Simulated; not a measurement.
Program: an electronic-structure code. Geometries: PBE0-D4/def2-TZVP. ΔE: electronic, gas phase. CBS: MP2 limit from def2 TZ/QZ plus the TZ coupled-cluster correction, frozen cores. Functionals use def2-TZVPP. B3LYP here is the variant with VWN-RPA as its local correlation; programs differ in this. For Se outer-core shells are correlated without core-valence functions, which leaves a few kJ/mol of doubt a bond. Scalar relativity is left out up to krypton. Each species was taken in one conformer, which may not be the lowest.

Consider the ligand exchange at a B–Se bond: `CC[Se]BF` + H₂Se → `FB[SeH]` + `CC[SeH]`.

`CC[Se]BF`:

Cartesian coordinates in Å:
```
C 1.458 0.175 0.257
C 0.127 0.848 0.509
Se -1.068 0.795 -1.050
B -1.777 -0.979 -0.862
F -1.421 -1.760 0.149
H 2.101 0.274 1.137
H 1.976 0.622 -0.593
H 1.329 -0.889 0.053
H 0.245 1.909 0.730
H -0.411 0.388 1.337
H -2.560 -1.384 -1.668
```

H₂Se:

Cartesian coordinates in Å:
```
Se -0.360 -0.260 0.520
H -0.338 1.036 -0.167
H 0.699 -0.776 -0.354
```

`FB[SeH]`:

```xyz
5

F     1.606   -0.659    0.607
B     0.372   -0.426    0.198
Se   -0.089    1.381   -0.315
H    -0.417   -1.321    0.154
H    -1.473    1.025   -0.644
```

`CC[SeH]`:

Z-matrix (Å, degrees):
```
C
C 1 1.512
H 1 1.091 2 111.2
H 1 1.095 2 110.4 3 120.3
H 1 1.092 2 111.2 3 -120.1
Se 2 1.958 1 114.0 3 57.4
H 2 1.090 1 112.1 3 -179.9
H 2 1.092 1 111.4 3 -59.4
H 6 1.469 2 95.0 1 63.4
```

```json
{"level": "r2SCAN-D4", "ΔE (kJ/mol)": "7.2", "difference from CCSD(T)/CBS": "0.3"}
{"level": "PBE0-D4", "ΔE (kJ/mol)": "6.3", "difference from CCSD(T)/CBS": "-0.6"}
{"level": "ωB97M-V", "ΔE (kJ/mol)": "6.4", "difference from CCSD(T)/CBS": "-0.5"}
{"level": "B3LYP", "ΔE (kJ/mol)": "3.2", "difference from CCSD(T)/CBS": "-3.7"}
{"level": "MP2/def2-TZVPP", "ΔE (kJ/mol)": "7.1", "difference from CCSD(T)/CBS": "0.2"}
{"level": "CCSD/def2-TZVPP", "ΔE (kJ/mol)": "5.5", "difference from CCSD(T)/CBS": "-1.4"}
{"level": "CCSD(T)/def2-TZVPP", "ΔE (kJ/mol)": "6.8", "difference from CCSD(T)/CBS": "-0.1"}
{"level": "HF/def2-QZVPP", "ΔE (kJ/mol)": "0.3", "difference from CCSD(T)/CBS": "-6.6"}
{"level": "MP2/def2-QZVPP", "ΔE (kJ/mol)": "7.1", "difference from CCSD(T)/CBS": "0.2"}
{"level": "HF/CBS(def2)", "ΔE (kJ/mol)": "0.2", "difference from CCSD(T)/CBS": "-6.7"}
{"level": "CCSD(T)/CBS", "ΔE (kJ/mol)": "6.9", "difference from CCSD(T)/CBS": "0"}
```

Largest T1 diagnostic among the species: 0.012.

In def2-TZVPP, CCSD(T) changes the Hartree–Fock value by +6.3 kJ/mol (the triples alone add +1.3 kJ/mol) and MP2 changes it by +6.7 kJ/mol. The D4 term adds +3.6 kJ/mol with B3LYP and +2.2 kJ/mol with PBE0; it sums over pairs of atoms, weighted by their polarisabilities, and B3LYP, whose exchange is more repulsive, gets the larger term.

CCSD(T)/CBS has its own doubt, a few kJ/mol and more with outer-core shells, so smaller differences from it don't rank the levels.

Wall times of runs on species here (3 to 11 atoms): PBE0-D4/def2-TZVPP single point (4 runs), 0.56 to 3.8 s each on 2 to 4 threads; B97M-V/def2-TZVPP single point (3 runs), 2.3 to 15 s each on 2 threads; CCSD(T)/def2-QZVPP single point, 7.5 s on 2 threads; PBE0-D4/def2-TZVP relaxation (4 runs), 3.7 to 40 s each on 2 to 4 threads; MP2/def2-QZVPP single point (3 runs), 8 to 30 s each on 2 to 4 threads; CCSD(T)/def2-TZVPP single point (4 runs), 1.4 s to 5.1 min each on 2 to 4 threads. They ran on AMD EPYC 7R13 or Arm Neoverse V2 (where recorded). Some hosts were shared, and the program was a development build.
